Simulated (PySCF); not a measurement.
Choosing a molecule for a target property.

Each SMILES stands for a single optimised conformer of the isolated species, non-relativistic unless stated; the electronic structure was computed with PySCF and density fitting.

The conformers computed, where there is a choice (atom-mapped SMILES and torsion angles):
- `[CH3:1][S:2]/[C:3]([F:4])=[CH:5]/[F:6]`: C1–S2–C3–F4 5°
- `[CH3:1][O:2][C@@H:3]1[C@H:4]([SiH3:5])[C@@H:6]1[S:7]([CH3:8])(=[O:9])=[O:10]`: C1–O2–C3–C4 -87°, C4–C6–S7–C8 -121°
- `[CH3:1][N:2]1[CH2:3][CH2:4][Si@@:5]1([NH2:6])[CH2:7][CH2:8][C:9]#[N:10]`: C4–Si5–C7–C8 46°, Si5–C7–C8–C9 176°, H–N6–Si5–C4 -42°, H–N6–Si5–C4 164°
- `[CH2:1]=[CH:2][c:3]1[cH:4][cH:5][p:6][cH:7][c:8]1[C:9]([CH3:10])=[O:11]`: C1–C2–C3–C4 28°, C7–C8–C9–C10 -102°

Problem. Wanted: HOMO–LUMO gap above 8 eV (PBE0/pcSseg-1) and dipole moment above 3 D (PBE0/pcSseg-1), at GFN2-xTB geometries. Which candidate meets both?
A. `[SiH3][C@@H]1[C@@H]([C@@H]1OC)S(=O)(=O)C`
B. `CN1CC[Si@@]1(N)CCC#N`
C. `C(=C(\SC)F)/F`
D. `C=Cc1ccpcc1C(C)=O`

Solution. A. Computed values:
```csv
species,HOMO–LUMO gap,dipole moment
C=Cc1ccpcc1C(C)=O,4.82 eV,3.36 D
C(=C(\SC)F)/F,6.47 eV,2.19 D
CN1CC[Si@@]1(N)CCC#N,6.96 eV,4.88 D
[SiH3][C@@H]1[C@@H]([C@@H]1OC)S(=O)(=O)C,8.52 eV,5.29 D
```

Run times: 4 timed runs behind this (PBE0/pcSseg-1 NMR shielding; inputs of 10 to 23 atoms) needed 18 s to 1.9 min of wall time each, on one thread of Arm Neoverse N1 or Arm Neoverse V1 (where recorded). Some hosts were shared with other jobs, which can slow a run.
